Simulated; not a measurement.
The first iterations of a band of FH + H2O + H4Sn (10 atoms, charge 0, multiplicity 1).

Method: UKS PBE0-D4/def2-SVP.

- movable images: 5
- climbing image: yes
- spring: 5.0 eV/Å²
- optimiser: quadratic models (default)
- start path: through a guess of the saddle point
- force threshold: 0.03 eV/Å
- iteration limit: 60
- end points: relaxed

First end point:

```xyz
10
Properties=species:S:1:pos:R:3
Sn -0.826 -1.193 -0.315
H 0.853 -0.914 -0.655
H -1.042 -2.833 -0.799
H -1.136 -1.073 1.353
H -1.789 -0.210 -1.319
H 0.584 1.605 0.775
O -0.342 1.593 0.487
H 1.803 0.075 0.135
F 2.251 0.753 0.602
H -0.356 2.197 -0.263
```

Last end point:

```xyz
10
Properties=species:S:1:pos:R:3
Sn -1.368 -0.609 0.090
H 2.505 -0.085 -1.355
H -0.299 -1.756 -0.579
H -1.726 -0.820 1.736
H -2.761 -0.398 -0.887
H 0.762 0.783 0.940
O -0.449 1.203 0.070
H 2.259 -0.040 -0.635
F 1.331 0.184 1.432
H -0.254 1.539 -0.813
```

| iteration | highest image above the first end (eV) | largest band force component (eV/Å) |
| --- | --- | --- |
| 1 | 2.079 | 5.577 |
| 2 | 1.235 | 2.188 |
| 3 | 1.155 | 1.808 |
| 4 | 0.887 | 1.656 |
| 5 | 0.866 | 3.176 |
| 6 | 0.754 | 1.723 |
| 7 | 0.637 | 0.558 |
| 8 | 0.587 | 0.838 |
| 9 | 0.532 | 0.473 |
| 10 | 0.657 | 0.606 |
| 11 | 0.658 | 0.745 |
| 12 | 0.688 | 0.719 |

Question: Does the band converge within its limit, and where does its top end?

Answer: The forces met the threshold. It ended after 38 iterations with the highest image 1.075 eV above the first end. A vibrational analysis at the climbing image gives one clearly imaginary mode, 1027i cm⁻¹: a first-order saddle point. The orbitals stay closed-shell, which can raise the energy where a bond breaks towards radicals; this wasn't checked here.

Time of the run: 6.1 min on 2 threads of AMD EPYC 9R14 (Zen 4) (shared host), peak memory 0.28 GiB.
